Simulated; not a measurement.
Reactions of `C[N](C)[Mg][F]`.

Gas-phase electronic energies from the program, PBE0-D4/def2-TZVP geometries. CBS: MP2 limit from def2 TZ/QZ plus the TZ coupled-cluster correction, frozen cores. This one scheme is used for every species. Double bonds are as drawn, so ΔE can hold a change between cis and trans. DFT in def2-TZVPP. def2 core potentials past Kr. For Br, Hf, Mg outer-core shells are correlated without core-valence functions, which leaves a few kJ/mol of doubt a bond. Scalar relativity is left out up to krypton. Each species was taken in one conformer, which may not be the lowest.

```tsv
reaction	PBE0-D4 (kcal/mol)	CCSD(T)/CBS(def2) (kcal/mol)
`C[N](C)[Mg][F]` + H₂S → `C[N](C)[Mg][SH]` + H–F	8.9	9.8
`C[N](C)[Mg][F]` + `[CH3][Hf]([Cl])([Br])[O][SiH3]` → `[F][Mg][O][SiH3]` + `C[N](C)[Hf]([CH3])([Cl])[Br]`	-5.4	-6.9
`C[N](C)[Mg][F]` + `CN(C)C` → `C[N](C)[Mg][N](C)C` + `CF`	40.5	41.2
`C[N](C)[Mg][F]` + `[NH2][Mg][NH2]` → `[NH2][Mg][F]` + `C[N](C)[Mg][NH2]`	-0.3	-0.2
`C[N](C)[Mg][F]` + NH₃ → `C[N](C)[Mg][NH2]` + H–F	29.2	28.8
`C[N](C)[Mg][F]` + `C/C=C/O` → `C[N](C)[Mg][OH]` + `C/C=C\F`	17.3	16.4
`C[N](C)[Mg][F]` + H₂ → `C[N](C)[MgH]` + H–F	35.4	38.0
`C[N](C)[Mg][F]` + HBr → `[F][Mg][Br]` + `CNC`	-40.3	-38.7
`C[N](C)[Mg][F]` + `CNC` → `C[N](C)[Mg][N](C)C` + H–F	32.0	31.0
`C[N](C)[Mg][F]` + H₂O → `C[N](C)[Mg][OH]` + H–F	15.0	14.3
```

Largest T1 diagnostic: 0.013, for `C[N](C)[Hf]([CH3])([Cl])[Br]`.

Wall times of runs on species here: PBE0-D4/def2-TZVP vibrational analysis (21 runs), 0.15 s to 11 min each. They ran on 2 to 4 threads of various AMD EPYC and Intel Xeon processors (where recorded), plus one NVIDIA H100 GPU for 2 of the runs. Some shared hosts and GPUs; development build.
